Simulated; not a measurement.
Cu(CO)Cl (CuCClO). Total charge 0; singlet. Geometry r2SCAN-D4/def2-TZVP, basis def2-TZVP.

Cartesian coordinates in Å:
```
Cu -0.176 -0.513 0.365
C 0.300 0.877 -0.625
O 0.605 1.766 -1.259
Cl -0.730 -2.130 1.519
```

| run | HOMO (eV) | LUMO (eV) |
| --- | --- | --- |
| A | -7.65 | -2.84 |
| B | -6.74 | -3.47 |
| C | -10.19 | -0.30 |
| D | -6.95 | -3.76 |
| E | -8.92 | -1.57 |
| F | -7.88 | -2.58 |

B3LYP takes the VWN-RPA correlation.

Question: The runs used B3LYP, BHLYP, LDA (SPW92), PBE, PBE0, ωB97X-V. Estimate which is which.

Answer: A B3LYP (20 % exact exchange); B PBE (0 % exact exchange); C ωB97X-V (range-separated); D LDA (SPW92) (0 % exact exchange); E BHLYP (50 % exact exchange); F PBE0 (25 % exact exchange). Exact exchange lowers occupied and raises empty levels; among semilocal functionals meta-GGAs tend to open the gap a little, and such runs are hard to tell apart. The gap grows from 3.20 eV (LDA (SPW92)) to 9.89 eV (ωB97X-V).

Timing: 6 timed runs behind this (inputs of 4 atoms) took 0.6 to 3.4 s of wall time each (median 1.4 s), on 4 threads of Arm Neoverse V2. Among them: wB97X-V/def2-TZVP single point, 3.4 s. The hosts were shared, so the times are rough. The program was a development build.
